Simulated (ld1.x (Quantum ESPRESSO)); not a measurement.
## Pseudopotential generation for Ti: PAW, PBE, scalar-relativistic.

Ti (Z = 22), PAW, made with ld1.x (Quantum ESPRESSO) 7.5 (PBE, scalar-relativistic). Core [Ne], reference 3s2 3p6 3d2 4s1.75 4p0.25. Waves: 3s (bound): rcut 1.55, rcutus 1.90 bohr; 4s (bound): rcut 1.55, rcutus 1.90 bohr; 3p (bound): rcut 1.75, rcutus 2.10 bohr; 4p (bound): rcut 1.75, rcutus 2.10 bohr; 3d (bound): rcut 2.10, rcutus 2.85 bohr; 3d channel at 3.65 Ry: rcut 2.10, rcutus 2.85 bohr. Local part: all-electron potential smoothed inside 2.30 bohr (lloc = -2). Core correction: a·sin(br)/r model core, default radius (core density twice the valence density). Augmentation charge: BESSEL, radius 1.50 bohr.

Results:

* Cutoffs needed: 25 Ry and 35 Ry (the cutoffs (Ry, on a coarse ladder) from which the occupation-weighted sum of valence levels, in a spherical-Bessel basis at the reference potential, stays within 10 and 1 mRy of its value at 400 Ry)
* Ghost test: no extra level below or beside the all-electron valence levels (s, p, d, f tested) (spherical-Bessel basis up to 400 Ry, 20 bohr box)
* Configuration tests: test run stopped at test 1 of 7 (negative rho)
* Lowest eigenvalue of the overlap operator: 0.08 (p channel)

Generation and tests took about 1 s on one core of a shared server CPU.
